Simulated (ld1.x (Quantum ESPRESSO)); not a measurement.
# Scattering properties, RRKJ potential for europium (Eu)

Eu, norm-conserving RRKJ (Kleinman–Bylander form), made with ld1.x (Quantum ESPRESSO) 7.5 (LDA (PZ), scalar-relativistic). Core [Kr] 4d10, reference 4f7 5s2 5p6 5d0 6s1 6p0 (charge +1). Waves: 5p (bound): rc 2.15 bohr; 5d (bound, empty): rc 3.20 bohr; 4f (bound): rc 1.35 bohr; 5s (bound): rc 2.20 bohr. Local part: the s channel. Core correction: a·sin(br)/r model core inside 0.60 bohr. rho0 = 0.005.

Occupied shells without a wave of their own: 6s. They enter only through the test configuration that unscreens the potential, and ld1.x also counts them in the model core charge.

The phase is arctan(r·u′/u) with u = r·R(r), unwrapped; energies in Ry, scanned from -6 to 5 Ry. A pole is an energy at which the radial function vanishes at the test radius. The pseudo phase is shifted by a multiple of π to meet the all-electron one at the reference energy, and phase errors are pseudo minus all-electron; the curves can meet again beyond the range given. Levels narrower than the energy grid can be missing from the lists of poles.

Problem. For each channel, where are the poles, and over which energies does the pseudopotential scatter like the atom?

Solution.

```tsv
channel	radius (bohr)	reference energy (Ry)	poles, all-electron	poles, pseudo	unbroken range about the reference energy with phases within 0.05 rad	phase error 1 Ry above the reference energy (rad)
s	3.49	-3.76	-3.74, 0.74	-3.74, 0.17, 3.99	below -1.3	-0.001
p	3.49	-2.22	-2.17, 1.70	-2.17, 1.71	below 3.9	+0.000
d	3.49	-0.54	-0.14, 3.48	-0.14, 3.59	below 1.1	+0.006
f	3.49	-0.67	-0.66, 2.00	-0.66, 1.95	below 0.4	-0.029
```

The potential misses its own reference levels by up to 1.1 eV, so it is not fit for use. ld1.x takes every shell without a wave as core, so the model core holds the 6s electrons as well and exchange and correlation see them twice. This cancels in the reference configuration, but the file is broken for other ones, and its errors say nothing about a proper core correction.

Phases in the d channel:

```json
{"E (Ry)": "-6.00", "all-electron": "1.448", "pseudo": "1.448"}
{"E (Ry)": "-5.74", "all-electron": "1.445", "pseudo": "1.445"}
{"E (Ry)": "-5.48", "all-electron": "1.442", "pseudo": "1.442"}
{"E (Ry)": "-5.22", "all-electron": "1.439", "pseudo": "1.439"}
{"E (Ry)": "-4.96", "all-electron": "1.435", "pseudo": "1.435"}
{"E (Ry)": "-4.70", "all-electron": "1.431", "pseudo": "1.431"}
{"E (Ry)": "-4.44", "all-electron": "1.426", "pseudo": "1.426"}
{"E (Ry)": "-4.18", "all-electron": "1.421", "pseudo": "1.421"}
{"E (Ry)": "-3.92", "all-electron": "1.415", "pseudo": "1.415"}
{"E (Ry)": "-3.66", "all-electron": "1.409", "pseudo": "1.409"}
{"E (Ry)": "-3.40", "all-electron": "1.401", "pseudo": "1.401"}
{"E (Ry)": "-3.14", "all-electron": "1.393", "pseudo": "1.393"}
{"E (Ry)": "-2.88", "all-electron": "1.383", "pseudo": "1.383"}
{"E (Ry)": "-2.62", "all-electron": "1.371", "pseudo": "1.371"}
{"E (Ry)": "-2.36", "all-electron": "1.356", "pseudo": "1.356"}
{"E (Ry)": "-2.10", "all-electron": "1.337", "pseudo": "1.337"}
{"E (Ry)": "-1.84", "all-electron": "1.312", "pseudo": "1.312"}
{"E (Ry)": "-1.58", "all-electron": "1.276", "pseudo": "1.277"}
{"E (Ry)": "-1.32", "all-electron": "1.218", "pseudo": "1.218"}
{"E (Ry)": "-1.06", "all-electron": "1.100", "pseudo": "1.101"}
{"E (Ry)": "-0.80", "all-electron": "0.713", "pseudo": "0.715"}
{"E (Ry)": "-0.54", "all-electron": "-0.888", "pseudo": "-0.888"}
{"E (Ry)": "-0.28", "all-electron": "-1.470", "pseudo": "-1.469"}
{"E (Ry)": "-0.02", "all-electron": "-1.632", "pseudo": "-1.630"}
{"E (Ry)": "0.24", "all-electron": "-1.729", "pseudo": "-1.725"}
{"E (Ry)": "0.50", "all-electron": "-1.820", "pseudo": "-1.813"}
{"E (Ry)": "0.76", "all-electron": "-1.941", "pseudo": "-1.927"}
{"E (Ry)": "1.02", "all-electron": "-2.165", "pseudo": "-2.128"}
{"E (Ry)": "1.28", "all-electron": "-2.732", "pseudo": "-2.612"}
{"E (Ry)": "1.54", "all-electron": "-3.735", "pseudo": "-3.589"}
{"E (Ry)": "1.80", "all-electron": "-4.237", "pseudo": "-4.175"}
{"E (Ry)": "2.06", "all-electron": "-4.434", "pseudo": "-4.402"}
{"E (Ry)": "2.32", "all-electron": "-4.535", "pseudo": "-4.514"}
{"E (Ry)": "2.58", "all-electron": "-4.596", "pseudo": "-4.581"}
{"E (Ry)": "2.84", "all-electron": "-4.640", "pseudo": "-4.627"}
{"E (Ry)": "3.10", "all-electron": "-4.673", "pseudo": "-4.662"}
{"E (Ry)": "3.36", "all-electron": "-4.701", "pseudo": "-4.691"}
{"E (Ry)": "3.62", "all-electron": "-4.725", "pseudo": "-4.715"}
{"E (Ry)": "3.88", "all-electron": "-4.748", "pseudo": "-4.738"}
{"E (Ry)": "4.14", "all-electron": "-4.771", "pseudo": "-4.760"}
{"E (Ry)": "4.40", "all-electron": "-4.795", "pseudo": "-4.784"}
{"E (Ry)": "4.66", "all-electron": "-4.824", "pseudo": "-4.810"}
{"E (Ry)": "4.92", "all-electron": "-4.859", "pseudo": "-4.843"}
```

The run behind this needed 4.8 s on one thread (processor not recorded).
